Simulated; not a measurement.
Isolated molecules relaxed with PBE0-D4/def2-TZVP; ΔE leaves out vibrations. CCSD(T)/CBS is the MP2 limit (def2-TZVPP, def2-QZVPP) plus CCSD(T) − MP2 in def2-TZVPP, frozen cores. def2 core potentials past Kr. For In outer-core shells are correlated without core-valence functions, which leaves a few kJ/mol of doubt a bond. One conformer a species, not always the lowest.

Reaction (redistribution): `C[CH2][In]([OH])[SH]` + `C[CH](C)[AlH][OH]` → `C[CH2][In]([OH])[OH]` + `C[CH](C)[AlH][SH]`

`C[CH2][In]([OH])[SH]`:

Cartesian coordinates in Å:
```
C 1.717 -0.386 -0.895
C 0.986 -0.386 0.439
In -1.057 0.279 0.310
O -2.345 0.427 1.823
S -2.187 0.972 -1.670
H 2.749 -0.732 -0.778
H 1.758 0.612 -1.339
H 1.237 -1.042 -1.625
H 1.480 0.263 1.166
H 0.960 -1.386 0.881
H -1.979 0.167 2.672
H -3.318 1.212 -0.985
```

`C[CH](C)[AlH][OH]`:

Z-matrix (Å, degrees):
```
C
C 1 1.529
H 1 1.096 2 111.3
H 1 1.095 2 111.5 3 -119.1
H 1 1.094 2 112.5 3 120.5
C 2 1.528 1 111.6 3 58.0
Al 2 1.961 1 112.2 3 -173.6
H 2 1.102 1 107.2 3 -59.6
H 6 1.095 2 111.4 1 61.4
H 6 1.097 2 111.2 1 -57.8
H 6 1.092 2 112.2 1 -178.7
O 7 1.701 2 117.4 1 -147.9
H 7 1.592 2 123.8 1 33.1
H 12 0.956 7 122.9 2 -178.5
```

`C[CH2][In]([OH])[OH]`:

Cartesian coordinates in Å:
```
C 1.221 1.385 -0.672
C 0.275 1.083 0.484
In -0.681 -0.824 0.333
O -2.394 -1.139 -0.637
O 0.051 -2.506 1.116
H 1.681 2.370 -0.547
H 0.704 1.390 -1.635
H 2.032 0.656 -0.739
H -0.522 1.827 0.544
H 0.805 1.092 1.438
H -2.680 -2.055 -0.628
H -0.491 -3.279 0.943
```

`C[CH](C)[AlH][SH]`:

Z-matrix (Å, degrees):
```
C
C 1 1.532
H 1 1.096 2 111.1
H 1 1.095 2 111.6 3 -119.0
H 1 1.094 2 112.5 3 120.3
C 2 1.525 1 111.3 3 57.6
Al 2 1.967 1 110.0 3 -174.0
H 2 1.101 1 107.3 3 -60.5
H 6 1.097 2 111.3 1 -55.9
H 6 1.095 2 111.5 1 63.2
H 6 1.094 2 112.4 1 -176.2
S 7 2.189 2 121.4 1 -124.0
H 7 1.585 2 123.1 1 54.9
H 12 1.345 7 93.8 2 -0.8
```

```tsv
species	MP2/CBS(def2) energy (Eh)
`C[CH2][In]([OH])[SH]`	-743.06160
`C[CH](C)[AlH][OH]`	-436.74102
`C[CH2][In]([OH])[OH]`	-420.46146
`C[CH](C)[AlH][SH]`	-759.31055
```

**Question.** Work out ΔE.

**Answer.** ΔE = (-420.46146) + (-759.31055) − (-743.06160) − (-436.74102) = 0.03061 Eh = +80.4 kJ/mol. CCSD(T)/CBS gives +78.4 kJ/mol.

Largest T1 diagnostic among the species: 0.015.

From PBE to PBE0 (25 % exact exchange), in def2-TZVPP and without D4, ΔE moves by +5.8 kJ/mol. In def2-TZVPP, CCSD(T) changes the Hartree–Fock value by −10.2 kJ/mol (the triples alone add −2.3 kJ/mol) and MP2 changes it by −8.2 kJ/mol.

Wall-clock times of runs on species here (12 to 14 atoms): PBE0-D4/def2-TZVPP single point (4 runs), 3 to 4.9 s each on 2 to 4 threads, plus one NVIDIA H100 GPU for one of the runs; MP2/def2-QZVPP single point (4 runs), 5.5 to 41 s each on 2 to 4 threads, plus one NVIDIA H100 GPU for one of the runs; PBE0-D4/def2-TZVP relaxation (4 runs), 32 s to 2.1 min each on 2 to 4 threads, plus one NVIDIA H100 GPU for one of the runs; PBE0-D4/def2-TZVP vibrational analysis (3 runs), 3.1 to 4.6 min each on 4 threads; CCSD(T)/def2-TZVPP single point (4 runs), 7 s to 15 min each on 2 to 4 threads, plus one NVIDIA H100 GPU for one of the runs. They ran on various AMD EPYC and Arm Neoverse processors. The hosts and some GPUs were shared with other jobs. The program was a development build.
